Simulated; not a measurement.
All-electron atom: the bromine ion Br3+ in [Ar] 3d10 4s2 4p2.

All-electron calculation, Dirac Kohn-Sham, Wu-Cohen GGA, spin-unpolarised, spherical densities, point nucleus; open shells fill j = l - 1/2 first. Program: a radial shooting solver on a logarithmic mesh with Libxc functionals.

Energy parts (eV):
| part | energy |
|---|---|
| total | -70846.258 |
| kinetic | 72652.999 |
| electron-nucleus | -169937.178 |
| Hartree | 28901.928 |
| exchange-correlation | -2464.007 |

Orbitals (lengths in bohr, moments of r in powers of bohr):
\begin{tabular}{lrrrr}
orbital & occ. & eigenvalue (eV) & <r> & <r^2> \\ \hline
1s1/2 & 2 & -13349.79 & 0.04276 & 0.002462 \\
2s1/2 & 2 & -1770.403 & 0.1893 & 0.04232 \\
2p1/2 & 2 & -1598.711 & 0.1627 & 0.03252 \\
2p3/2 & 4 & -1551.190 & 0.1666 & 0.03396 \\
3s1/2 & 2 & -275.9115 & 0.5513 & 0.3497 \\
3p1/2 & 2 & -216.1657 & 0.5566 & 0.3631 \\
3p3/2 & 4 & -209.3117 & 0.5671 & 0.3767 \\
3d3/2 & 4 & -105.4935 & 0.5853 & 0.4239 \\
3d5/2 & 6 & -104.4014 & 0.5893 & 0.4297 \\
4s1/2 & 2 & -54.1827 & 1.546 & 2.703 \\
4p1/2 & 2 & -40.3565 & 1.744 & 3.464 \\
4p3/2 & 0 & -39.6180 & 1.771 & 3.568 \\
\end{tabular}

The highest occupied level is 4p1/2 at -40.357 eV. For comparison, the ionisation energy in NIST's Atomic Spectra Database is 47.78 eV (measured). In exact Kohn-Sham theory the highest level is minus the ionisation energy, but local and semilocal functionals leave it too shallow, through self-interaction and a potential that decays too fast; potentials with the right tail come closer. The density falls to 0.001 e/bohr^3 at r = 3.27 bohr.

Run on one thread of a shared host, so times are rough (Arm Neoverse N1): 0.14 s of CPU time, 0.14 s wall, 14 iterations on 2476 mesh points.

Beside tabulated values, note that spin-unpolarised runs miss the spin-polarisation part of the exchange energy of open shells.
